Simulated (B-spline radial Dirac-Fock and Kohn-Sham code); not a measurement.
## Photoemission from Am at 1320 eV, detector at θ = 45°, φ = 0°

System: atomic americium, [Rn] 5f7 7s2. Calculated with a radial atomic solver, using Dirac-Hartree-Slater photoionisation with a Latter tail; cross sections with all multipoles, angular parameters from the dipole term and its interference with E2. Thresholds are tabulated edges, those marked * orbital energies of the model. For linearly polarised light dσ/dΩ = σ/(4π) [1 + β P₂(cos θ) + (δ + γ cos²θ) sin θ cos φ], with θ from the polarisation vector and φ the angle between the beam and the projection of the electron momentum on the plane normal to the polarisation. The dipole factor is 1 + βP₂ and the non-dipole term is the rest of the bracket. Open shells are filled statistically over j.

```
subshell  threshold (eV)  σ (kb)     β      γ       δ  dipole factor  non-dipole term  dσ/dΩ (kb/sr)
   4p3/2          1165.0     131  0.07  -0.10   0.185          1.018           +0.096           11.6
   4d3/2           880.0     180  0.19   0.13   0.149          1.048           +0.153           17.2
   4d5/2           829.0     284  0.60   0.23   0.100          1.151           +0.154           29.5
   4f5/2           461.0     468  0.80  -0.03   0.036          1.201           +0.015           45.2
   4f7/2           446.0     596  0.84  -0.03   0.038          1.209           +0.018           58.2
      5s           365.0    12.5  1.50   0.70   0.003          1.375           +0.249           1.62
   5p1/2           298.0    10.5  1.14   0.67   0.008          1.285           +0.241           1.28
   5p3/2           219.0    40.0  1.16   0.36   0.011          1.289           +0.134           4.53
   5d3/2           116.0    42.8  0.91   0.14   0.004          1.229           +0.053           4.36
   5d5/2           106.0    63.9  1.20   0.10   0.003          1.301           +0.038           6.80
   5f5/2           7.62*    18.9  1.03   0.03   0.036          1.257           +0.035           1.95
   5f7/2           6.29*    23.6  1.05   0.03   0.038          1.261           +0.037           2.43
      6s          54.53*    2.83  1.55   0.64   0.001          1.388           +0.226          0.363
   6p1/2          34.60*    2.03  1.29   0.63  -0.007          1.322           +0.218          0.249
   6p3/2          23.31*    6.38  1.24   0.33   0.002          1.310           +0.119          0.726
      7s           5.29*   0.239  1.56   0.63   0.001          1.390           +0.222         0.0307
```
